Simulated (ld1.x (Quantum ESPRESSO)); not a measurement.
# Logarithmic derivatives: Mg, TM

magnesium, norm-conserving Troullier–Martins (Kleinman–Bylander form), made with ld1.x (Quantum ESPRESSO) 7.5 (LDA (PZ), scalar-relativistic). Core [He], reference 2s2 2p6 3s1 3p0 (charge +1). Waves: 2p (bound): rc 0.60 bohr; 3d channel at 0.05 Ry: rc 0.95 bohr; 2s (bound): rc 0.90 bohr. Local part: the s channel. Core correction: Bessel-smoothed model core, default radius (core density twice the valence density).

Occupied shells without a wave of their own: 3s. They enter only through the test configuration that unscreens the potential, and ld1.x also counts them in the model core charge.

The phase is arctan(r·u′/u) with u = r·R(r), unwrapped; energies in Ry, scanned from -8 to 5 Ry. A pole is an energy at which the radial function vanishes at the test radius. The pseudo phase is shifted by a multiple of π to meet the all-electron one at the reference energy, and phase errors are pseudo minus all-electron; the curves can meet again beyond the range given. Levels narrower than the energy grid can be missing from the lists of poles.

| channel | radius (bohr) | reference energy (Ry) | poles, all-electron | poles, pseudo | unbroken range about the reference energy with phases within 0.05 rad | phase error 1 Ry above the reference energy (rad) |
| --- | --- | --- | --- | --- | --- | --- |
| s | 1.05 | -6.50 | -3.60 | -3.65 | below 4.4 | -0.001 |
| p | 1.05 | -4.10 | -1.73 | -1.75 | the whole range | -0.001 |
| d | 1.05 | 0.05 | none | none | below 5.0 | +0.000 |

Note: ghost state, extra bound levels that the all-electron valence spectrum of the same l lacks: d at -704.6 eV. A true bound ghost makes a file unfit for plane-wave use. ld1.x takes every shell without a wave as core, so the model core holds the 3s electrons as well and exchange and correlation see them twice. This cancels in the reference configuration, but the file is broken for other ones, and its errors say nothing about a proper core correction.

Phases in the s channel:

```
E (Ry)  all-electron  pseudo
 -8.00         0.054   0.047
 -7.76        -0.159  -0.165
 -7.52        -0.379  -0.382
 -7.28        -0.584  -0.587
 -7.04        -0.764  -0.765
 -6.80        -0.913  -0.913
 -6.56        -1.033  -1.033
 -6.32        -1.131  -1.131
 -6.08        -1.210  -1.210
 -5.84        -1.275  -1.276
 -5.60        -1.329  -1.330
 -5.36        -1.375  -1.376
 -5.12        -1.414  -1.415
 -4.88        -1.447  -1.449
 -4.64        -1.476  -1.479
 -4.40        -1.502  -1.505
 -4.16        -1.525  -1.528
 -3.92        -1.546  -1.549
 -3.68        -1.565  -1.569
 -3.44        -1.582  -1.586
 -3.20        -1.598  -1.602
 -2.96        -1.612  -1.617
 -2.72        -1.626  -1.631
 -2.48        -1.639  -1.644
 -2.24        -1.651  -1.657
 -2.00        -1.662  -1.669
 -1.76        -1.673  -1.680
 -1.52        -1.683  -1.691
 -1.28        -1.693  -1.702
 -1.04        -1.703  -1.712
 -0.80        -1.712  -1.722
 -0.56        -1.721  -1.732
 -0.32        -1.730  -1.742
 -0.08        -1.739  -1.751
  0.16        -1.748  -1.761
  0.40        -1.756  -1.770
  0.64        -1.765  -1.780
  0.88        -1.773  -1.789
  1.12        -1.782  -1.799
  1.36        -1.790  -1.809
  1.60        -1.799  -1.819
  1.84        -1.808  -1.829
  2.08        -1.816  -1.839
  2.32        -1.825  -1.850
  2.56        -1.834  -1.861
  2.80        -1.844  -1.872
  3.04        -1.853  -1.884
  3.28        -1.863  -1.896
  3.52        -1.873  -1.909
  3.76        -1.883  -1.923
  4.00        -1.894  -1.937
  4.24        -1.905  -1.952
  4.48        -1.917  -1.967
  4.72        -1.929  -1.984
  4.96        -1.941  -2.002
```

Time and hardware: the run behind this took 2.6 s on one thread (processor not recorded).
